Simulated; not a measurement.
The numbers below are computed, except where a source is named.
Species: the francium ion Fr11+. Configuration: [Xe] 4f14 5d8 (the NIST ground configuration).

Code: a radial shooting solver on a logarithmic mesh with Libxc functionals. Model: scalar-relativistic Kohn-Sham, r2SCAN, spin-polarised, spherical densities, finite nucleus; open shells are filled with parallel spins first (spin-orbit coupling, left out, can overturn this in heavy ions); meta-GGA in the generalised Kohn-Sham scheme; Fermi nuclear charge, rms radius 5.6951 fm.

Energy parts (eV):
| part | energy |
|---|---|
| total | -659001.82 |
| kinetic | 758216.29 |
| electron-nucleus | -1641892.68 |
| Hartree | 236170.62 |
| exchange-correlation | -11496.05 |

Orbitals (lengths in bohr, moments of r in powers of bohr; r(max) is where P^2 peaks; r(90%) holds 90 % of the orbital's charge):
orbital  occ.  eigenvalue (eV)    r(max)  r(90%)      <r^2>
1s up       1        -101601.8  0.008953  0.0273  0.0003057
1s down     1        -101601.8  0.008953  0.0273  0.0003057
2s up       1        -18762.07   0.05251  0.0970   0.004599
2s down     1        -18761.53   0.05251  0.0970   0.004599
2p up       3        -15889.62   0.04426  0.0935   0.004006
2p down     3        -15889.18   0.04426  0.0935   0.004006
3s up       1        -4769.919    0.1482   0.235    0.02944
3s down     1        -4769.819    0.1482   0.235    0.02944
3p up       3        -3957.132    0.1496   0.244    0.03099
3p down     3        -3956.991    0.1496   0.244    0.03099
3d up       5        -3188.071    0.1222   0.230    0.02576
3d down     5        -3187.729    0.1222   0.230    0.02576
4s up       1        -1290.103    0.3315   0.500     0.1380
4s down     1        -1289.703    0.3315   0.500     0.1381
4p up       3        -1022.776    0.3515   0.541     0.1591
4p down     3        -1022.451    0.3515   0.541     0.1591
4d up       5        -731.3633    0.3557   0.579     0.1756
4d down     5        -730.9568    0.3558   0.579     0.1756
4f up       7        -415.6182    0.3145   0.618     0.1847
4f down     7        -415.1160    0.3146   0.617     0.1842
5s up       1        -390.2771    0.7025    1.05     0.6175
5s down     1        -388.0258    0.7007    1.05     0.6152
5p up       3        -309.6836    0.7764    1.18     0.7694
5p down     3        -307.0570    0.7748    1.18     0.7676
5d up       5        -217.3955    0.8826    1.39      1.043
5d down     3        -214.6219    0.8817    1.39      1.046

The highest occupied level is 5d down at -214.62 eV. The electron density at the nucleus is 4.456e+06 e/bohr^3 (large components only). Spin moment in Bohr magnetons: 2. The density falls to 0.001 e/bohr^3 at r = 2.23 bohr. The spin density at the nucleus is -28.08 e/bohr^3 (1s -0.30, 2s -8.77, 3s 2.22, 4s 14.45, 5s -35.67). For comparison, the ionisation energy in NIST's Atomic Spectra Database is 222 eV (theoretical). In exact Kohn-Sham theory the highest level is minus the ionisation energy, but local and semilocal functionals leave it too shallow, through self-interaction and a potential that decays too fast; potentials with the right tail come closer.

The calculation behind this took 0.24 s (wall time) on one thread (processor not recorded).
